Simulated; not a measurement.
Relaxation of C2H3FSi (drawn as FC#C[SiH3]; pre-relaxed with B3LYP (VWN5)/def2-TZVP). Method: frozen-core MP2/def2-TZVP, restricted.

Input:
```yaml
crystal:
  periodic: [false, false, false]
  atoms:
    - { symbol: C, position_ang: [0.449773, 0.570055, -0.015462] }
    - { symbol: C, position_ang: [1.19501, 1.514666, -0.041049] }
    - { symbol: F, position_ang: [1.984729, 2.515607, -0.068171] }
    - { symbol: Si, position_ang: [-0.678021, -0.85938, 0.02327] }
    - { symbol: H, position_ang: [-0.746833, -1.396953, 1.399921] }
    - { symbol: H, position_ang: [-0.176465, -1.909026, -0.890831] }
    - { symbol: H, position_ang: [-2.028194, -0.434967, -0.407778] }
basis:
  gaussian: { orbitals: def2-TZVP }
correlation:
  method: mp2
scf:
  omitted_lower_state_checks: [cluster_reference, increment]
magnetization:
  spin_polarized: false
relax:
  f_tol: 0.004
  max_steps: 150
  escape_saddle: false
```

Output:

```
[...]
these checks for a lower state are left out or cut short: cluster_reference, increment
integrals: 0.14 GiB planned
1069 factors; integrals over basis functions are off by at most 2.6e-4 eV
mean field: 0.47 GiB planned
mean field evaluation 1: about -12673.5032 eV, gradient 3.0e1 eV
mean field evaluation 2: about -12673.8943 eV, gradient 3.0e1 eV
mean field evaluation 4: about -12676.3019 eV, gradient 4.7e0 eV
mean field evaluation 8: about -12676.3848 eV, gradient 2.7e-4 eV
mean field -12676.38480243 eV, -465.8485491271 hartree, gradient 1.7e-6 eV, S^2 0.000000; 0 other end points of the search recorded, 0 dependent functions left out
8 core orbitals not correlated
reference -12676.38480243 eV, -465.8485491271 hartree; 11, 11 occupied and 129, 129 virtual orbitals, 1069 factors
densities: 0.51 GiB planned
second order -17.90330222 eV of doubles, -0.00000000 eV of singles
the calculation of the forces begins
relax step   1: F+E_penalty+E_count = -12694.28810465 eV  Δ(F+E_penalty+E_count) = +0.000e0 eV  max|allowed force component| = 1.120e0 eV/Å  Δτ_max = 0.0000 Å  (58 SCF iters, accepted)
these checks for a lower state are left out or cut short: starts, cluster_reference, orbital_swaps, neighbouring_geometries, increment
integrals: 0.14 GiB planned
1069 factors; integrals over basis functions are off by at most 2.6e-4 eV
mean field: 0.47 GiB planned
mean field evaluation 16: about -12675.8966 eV, gradient 3.1e0 eV
mean field -12676.34005769 eV, -465.8469047882 hartree, gradient 1.1e-6 eV, S^2 0.000000; 0 other end points of the search recorded, 0 dependent functions left out
8 core orbitals not correlated
reference -12676.34005769 eV, -465.8469047882 hartree; 11, 11 occupied and 129, 129 virtual orbitals, 1069 factors
densities: 0.51 GiB planned
second order -17.95914046 eV of doubles, -0.00000000 eV of singles
the calculation of the forces begins
relax step   2: F+E_penalty+E_count = -12694.29919815 eV  Δ(F+E_penalty+E_count) = -1.109e-2 eV  max|allowed force component| = 6.405e-2 eV/Å  Δτ_max = 0.0088 Å  (62 SCF iters, accepted)
these checks for a lower state are left out or cut short: starts, cluster_reference, orbital_swaps, neighbouring_geometries, increment
integrals: 0.14 GiB planned
1069 factors; integrals over basis functions are off by at most 2.6e-4 eV
mean field: 0.47 GiB planned
mean field evaluation 32: about -12676.3355 eV, gradient 1.2e-2 eV
mean field -12676.33562478 eV, -465.8467418818 hartree, gradient 1.1e-6 eV, S^2 0.000000; 0 other end points of the search recorded, 0 dependent functions left out
8 core orbitals not correlated
reference -12676.33562478 eV, -465.8467418818 hartree; 11, 11 occupied and 129, 129 virtual orbitals, 1069 factors
densities: 0.51 GiB planned
second order -17.96366590 eV of doubles, -0.00000000 eV of singles
the calculation of the forces begins
relax step   3: F+E_penalty+E_count = -12694.29929068 eV  Δ(F+E_penalty+E_count) = -9.253e-5 eV  max|allowed force component| = 8.793e-3 eV/Å  Δτ_max = 0.0012 Å  (62 SCF iters, accepted)
these checks for a lower state are left out or cut short: starts, cluster_reference, orbital_swaps, neighbouring_geometries, increment
integrals: 0.14 GiB planned
1069 factors; integrals over basis functions are off by at most 2.6e-4 eV
mean field: 0.47 GiB planned
mean field -12676.33539095 eV, -465.8467332887 hartree, gradient 1.1e-6 eV, S^2 0.000000; 0 other end points of the search recorded, 0 dependent functions left out
8 core orbitals not correlated
reference -12676.33539095 eV, -465.8467332887 hartree; 11, 11 occupied and 129, 129 virtual orbitals, 1069 factors
densities: 0.51 GiB planned
second order -17.96390264 eV of doubles, -0.00000000 eV of singles
the calculation of the forces begins
relax step   4: F+E_penalty+E_count = -12694.29929359 eV  Δ(F+E_penalty+E_count) = -2.917e-6 eV  max|allowed force component| = 3.166e-3 eV/Å  Δτ_max = 0.0003 Å  (62 SCF iters, accepted)
these checks for a lower state are left out or cut short: cluster_reference, increment
integrals: 0.14 GiB planned
1069 factors; integrals over basis functions are off by at most 2.6e-4 eV
mean field: 0.47 GiB planned
mean field evaluation 64: about -12676.3354 eV, gradient 1.1e-6 eV
mean field -12676.33539095 eV, -465.8467332887 hartree, gradient 1.1e-6 eV, S^2 0.000000; 1 other end points of the search recorded, 0 dependent functions left out
8 core orbitals not correlated
reference -12676.33539095 eV, -465.8467332887 hartree; 11, 11 occupied and 129, 129 virtual orbitals, 1069 factors
densities: 0.51 GiB planned
second order -17.96390264 eV of doubles, -0.00000000 eV of singles
the calculation of the forces begins
Total energy: -12694.29929359 eV, -466.5068945345 hartree
Atom 0 at     0.445925     0.565179    -0.015330 Å, force     0.002451     0.003166    -0.000076 eV/Å
Atom 1 at     1.200381     1.521470    -0.041234 Å, force    -0.001799    -0.002368     0.000049 eV/Å
Atom 2 at     1.991039     2.523608    -0.068387 Å, force     0.000870     0.001140    -0.000024 eV/Å
Atom 3 at    -0.682478    -0.865029     0.023422 Å, force    -0.001583    -0.002015     0.000053 eV/Å
Atom 4 at    -0.748368    -1.398120     1.397596 Å, force     0.000024     0.000023     0.000024 eV/Å
Atom 5 at    -0.178989    -1.909308    -0.889192 Å, force     0.000034     0.000014    -0.000017 eV/Å
Atom 6 at    -2.027511    -0.437798    -0.406976 Å, force     0.000001     0.000040    -0.000009 eV/Å
Dipole moment:    -0.016627    -0.021069     0.000572 e Å
Checks for a lower state left out: cluster_reference, increment
```

Vibrations at the relaxed geometry, end of the output:

```
densities: 0.51 GiB planned
second order -17.96395472 eV of doubles, -0.00000000 eV of singles
the calculation of the forces begins
Total energy: -12694.29929253 eV, -466.5068944954 hartree
Atom 0 at     0.445925     0.565179    -0.015330 Å, force     0.002455     0.003171    -0.000076 eV/Å
Atom 1 at     1.200381     1.521470    -0.041234 Å, force    -0.001802    -0.002372     0.000049 eV/Å
Atom 2 at     1.991039     2.523608    -0.068387 Å, force     0.000870     0.001139    -0.000024 eV/Å
Atom 3 at    -0.682478    -0.865029     0.023422 Å, force    -0.001584    -0.002012     0.000054 eV/Å
Atom 4 at    -0.748367    -1.398120     1.397596 Å, force     0.000024     0.000023     0.000023 eV/Å
Atom 5 at    -0.178989    -1.909308    -0.889192 Å, force     0.000034     0.000013    -0.000018 eV/Å
Atom 6 at    -2.027511    -0.437798    -0.406976 Å, force     0.000002     0.000039    -0.000008 eV/Å
Dipole moment:    -0.016627    -0.021069     0.000572 e Å
Vibrations: 138.32 138.36 395.67 395.72 517.30 698.98 698.98 968.13 979.10 979.11 1205.27 2269.20 2308.88 2310.95 2310.95 cm⁻¹, zero-point energy 1.011395 eV
Checks for a lower state left out: cluster_reference, increment
```

Outcome: the intended bonds are there; minimum. Another start of this set ends 2.36 eV lower at this level (bonds 1 C–C, 3 C–H, 1 C–Si, 1 F–Si; Cs). Bonds are judged by distance (1.2 times the sum of covalent radii, 1.32 for bridging hydrogen, 1.5 where pieces are held stiffly; atoms across a flat four-ring of two O, N, S or halogen bridges, and doubly bridged s-block atoms, are not joined).
